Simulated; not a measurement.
All-electron atom: Rf2+ in [Xe] 4f14 5d10 5f14 6s1 6p6 7s2 6d1 (not the ground configuration).

All-electron calculation, Dirac Kohn-Sham, SOGGA, spin-unpolarised, spherical densities, finite nucleus; open shells fill j = l - 1/2 first; Fermi nuclear charge, rms radius 5.95 fm (estimated from 0.836 A^(1/3) + 0.57 fm). Program: a radial shooting solver on a logarithmic mesh with Libxc functionals.

Energy parts (eV):
| part | energy |
|---|---|
| total | -1053072.54 |
| kinetic | 1396697.76 |
| electron-nucleus | -2816256.22 |
| Hartree | 382677.36 |
| exchange-correlation | -16191.44 |

Orbitals (lengths in bohr, moments of r in powers of bohr):
orbital  occ.  eigenvalue (eV)      <r>  small-component weight
1s1/2       2        -157096.9  0.01125                1.71e-01
2s1/2       2        -30839.46  0.04626                4.13e-02
2p1/2       2        -29933.13  0.03663                4.17e-02
2p3/2       4        -22745.08  0.04864                3.32e-02
3s1/2       2        -8094.714   0.1214                1.44e-02
3p1/2       2        -7664.111   0.1130                1.44e-02
3p3/2       4        -5955.972   0.1344                1.19e-02
3d3/2       4        -5279.327   0.1151                1.18e-02
3d5/2       6        -4961.902   0.1211                1.12e-02
4s1/2       2        -2221.714   0.2613                5.48e-03
4p1/2       2        -2017.303   0.2576                5.40e-03
4p3/2       4        -1545.452   0.2978                4.42e-03
4d3/2       4        -1224.157   0.2904                4.20e-03
4d5/2       6        -1142.499   0.3016                3.98e-03
4f5/2       6        -719.0645   0.2827                3.63e-03
4f7/2       8        -695.8619   0.2880                3.54e-03
5s1/2       2        -543.6068   0.5260                1.97e-03
5p1/2       2        -456.6306   0.5390                1.86e-03
5p3/2       4        -329.9797   0.6223                1.48e-03
5d3/2       4        -202.8893   0.6727                1.24e-03
5d5/2       6        -184.3800   0.7003                1.16e-03
6s1/2       1         -99.0738    1.135                5.02e-04
6p1/2       2         -71.5485    1.242                4.16e-04
6p3/2       4         -50.0080    1.492                2.87e-04
5f5/2       6         -41.7367   0.9129                7.05e-04
5f7/2       8         -38.6797   0.9391                6.72e-04
7s1/2       2         -21.0156    2.764                8.55e-05
6d3/2       1         -20.5855    2.077                1.41e-04
6d5/2       0         -19.0642    2.195                1.26e-04
7p1/2       0         -15.1854    3.238                6.23e-05
7p3/2       0         -12.3794    3.791                4.77e-05

The highest occupied level is 6d3/2 at -20.586 eV. Summed over all electrons, <r^2> = 63.05 bohr^2, which gives a Langevin (diamagnetic) susceptibility term of -49.9 x 10^-6 cm^3/mol. The density falls to 0.001 e/bohr^3 at r = 4.25 bohr. The electron density at the nucleus is 1.716e+07 e/bohr^3.

Run on one thread of a shared host, so times are rough (Arm Neoverse V2): 0.22 s of CPU time, 0.22 s wall, 16 iterations on 2338 mesh points.
